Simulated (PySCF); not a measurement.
**Spin states and ions at one geometry of Pb(OCH3)4**

PySCF 2.14.0, RKS PBE0, Pb def2-SVP with ECP60, O def2-SVP, C def2-SVP, H def2-SVP; non-relativistic Hamiltonian with scalar-relativistic core potentials where named; density fitting; no spin-orbit coupling; singlets restricted, open shells unrestricted. The geometry is relaxed for charge 0, singlet, vacuum (a saddle point, kept by symmetry):

```xyz
21

Pb    0.0000    0.0000    0.0000
O     1.9337    0.8395    0.0000
C     3.1145    0.0849    0.0000
H     3.7163    0.3345   -0.8943
H     3.7163    0.3345    0.8943
H     2.9398   -1.0011    0.0000
O    -0.8395    1.9337    0.0000
C    -0.0849    3.1145    0.0000
H    -0.3345    3.7163   -0.8943
H    -0.3345    3.7163    0.8943
H     1.0011    2.9398    0.0000
O    -1.9337   -0.8395    0.0000
C    -3.1145   -0.0849    0.0000
H    -3.7163   -0.3345   -0.8943
H    -3.7163   -0.3345    0.8943
H    -2.9398    1.0011    0.0000
O     0.8395   -1.9337    0.0000
C     0.0849   -3.1145    0.0000
H     0.3345   -3.7163   -0.8943
H     0.3345   -3.7163    0.8943
H    -1.0011   -2.9398    0.0000
```

Energies count from the relaxed state; an electron taken off or put on is at rest in vacuum. Charges and spins are Mulliken's.

**Question.** Order these states by energy, lowest first.
A. charge +1, doublet, vacuum
B. charge 0, singlet, vacuum
C. charge 0, triplet, vacuum
D. charge -1, doublet, vacuum

**Answer.** D (-1.75 eV), B (0.00 eV), C (1.32 eV), A (8.48 eV).

**Question.** How do charge and spin on the first atom follow?

**Answer.** 
```csv
state,spin squared,charge on Pb1 (e),spin on Pb1 (e),dipole about the centre of mass (D)
"charge 0, singlet, vacuum",0.00,1.20,0.00,0.00
"charge 0, triplet, vacuum",2.02,1.00,0.28,0.00
"charge +1, doublet, vacuum",0.77,1.30,-0.13,0.00
"charge -1, doublet, vacuum",0.75,0.91,0.37,0.00
```

With an electron taken off (doublet) the charges change, summed by element, by Pb +0.11 e, O +0.34 e, C -0.14 e, H +0.70 e. The vertical ionisation energy is 8.48 eV, against −ε(HOMO) = 6.87 eV of the relaxed state. The level lies 1.6 eV too high, as is usual for semilocal functionals and global hybrids, which keep a self-interaction error.

With an electron put on (doublet) the charges change, summed by element, by Pb -0.29 e, O -0.18 e, C +0.17 e, H -0.70 e. The vertical electron affinity is 1.75 eV, against −ε(LUMO) = 3.47 eV of the relaxed state. The basis has no diffuse functions, which an added electron needs.

Open shells may have lower solutions than those found.

Cost: 5 timed runs behind this (inputs of 21 atoms) took 16 s to 4.6 min of wall time each (median 39 s), on 4 threads of Arm Neoverse V2. The hosts were shared with other jobs, which can slow a run.
